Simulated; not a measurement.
Results of a calculation; reference values are marked as such.
Ionisation ladder of lanthanum, from La44+ to La56+. Each ion is in the ground configuration listed by NIST, and IE = E(next ion) - E(this ion), with E = 0 for the bare nucleus. Level of theory: scalar-relativistic Kohn-Sham, PBE, spin-polarised, spherical densities, finite nucleus; open shells are filled with parallel spins first (spin-orbit coupling, left out, can overturn this in heavy ions); Fermi nuclear charge, rms radius 4.855 fm (a radial shooting solver on a logarithmic mesh with Libxc functionals).

\begin{tabular}{lrrrrrr}
species & configuration & IE, Delta-SCF (eV) & <r> HOMO (bohr) & IE, NIST (eV) & kind & error (eV) \\ \hline
La44+ & [Ne] 3s2 3p1 & 3446.4 & 0.247 & 3515 & theory & -68.6 \\
La45+ & [Ne] 3s2 & 3715.3 & 0.254 & 3704 & theory & +11.3 \\
La46+ & [Ne] 3s1 & 3811.0 & 0.252 & 3800 & theory & +11.0 \\
La47+ & [Ne] & 8811.4 & 0.0921 & 8669 & theory & +142.4 \\
La48+ & [He] 2s2 2p5 & 9053.1 & 0.0914 & 8914 & theory & +139.1 \\
La49+ & [He] 2s2 2p4 & 9291.1 & 0.0908 & 9184 & theory & +107.1 \\
La50+ & [He] 2s2 2p3 & 9614.7 & 0.0899 & 9437 & theory & +177.7 \\
La51+ & [He] 2s2 2p2 & 9865.6 & 0.0892 & 10136 & theory & -270.4 \\
La52+ & [He] 2s2 2p1 & 10112.5 & 0.0886 & 10426 & theory & -313.5 \\
La53+ & [He] 2s2 & 10811.3 & 0.102 & 10789 & theory & +22.3 \\
La54+ & [He] 2s1 & 11053.7 & 0.101 & 11033.4 & theory & +20.3 \\
La55+ & [He] & 45257 & 0.0249 & 45145.0 & theory & +112.1 \\
La56+ & 1s1 & 46291 & 0.0247 & 46245.8 & theory & +45.3 \\
\end{tabular}

Reference values: NIST Atomic Spectra Database (exp. = measured, semi-emp. = semi-empirical, theory = theoretical value adopted there). The ionisation energy per charge of the ion left behind rises most, in proportion, at La55+ ([He]), from 200.98 to 808.16 eV. Open shells are spherical and high-spin; term and fine-structure splittings are not resolved. Spin-orbit splitting is averaged out at the scalar-relativistic level.

Cost: 13 timed runs behind this needed 0.05 to 0.13 s of wall time each (median 0.1 s), on one thread (processor not recorded).
